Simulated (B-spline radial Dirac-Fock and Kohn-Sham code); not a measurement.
## Scattering functions of Md¹⁵⁺

System: Md¹⁵⁺, [Xe] 4f14 5d10 5f6 6s2.

Method: Dirac-Fock orbitals of the configuration average with a finite nucleus. Computed with a radial B-spline solver. f₀ is the Fourier transform of the spherical electron density, S the Waller-Hartree incoherent function, and s = sin θ/λ.

| s (Å⁻¹) | f₀ | S |
| --- | --- | --- |
| 0 | 86.000 | 0.000 |
| 0.05 | 85.636 | 0.347 |
| 0.1 | 84.563 | 1.339 |
| 0.15 | 82.842 | 2.844 |
| 0.2 | 80.564 | 4.686 |
| 0.25 | 77.842 | 6.690 |
| 0.3 | 74.800 | 8.721 |
| 0.35 | 71.563 | 10.700 |
| 0.4 | 68.245 | 12.598 |
| 0.45 | 64.943 | 14.424 |
| 0.5 | 61.734 | 16.198 |
| 0.6 | 55.802 | 19.655 |
| 0.7 | 50.672 | 23.001 |
| 0.8 | 46.345 | 26.181 |
| 0.9 | 42.708 | 29.170 |
| 1 | 39.612 | 31.987 |
| 1.1 | 36.919 | 34.646 |
| 1.2 | 34.517 | 37.136 |
| 1.4 | 30.300 | 41.528 |
| 1.6 | 26.631 | 45.145 |
| 1.8 | 23.438 | 48.181 |
| 2 | 20.739 | 50.850 |
| 2.5 | 16.109 | 56.639 |
| 3 | 13.605 | 61.540 |
| 3.5 | 11.926 | 65.505 |
| 4 | 10.415 | 68.556 |
| 5 | 7.736 | 72.787 |
| 6 | 5.994 | 75.675 |

f₀ starts at the number of electrons, 86, and has fallen to half at s ≈ 0.89 Å⁻¹. The sum of ⟨r²⟩ over the electrons is 19.87 bohr².
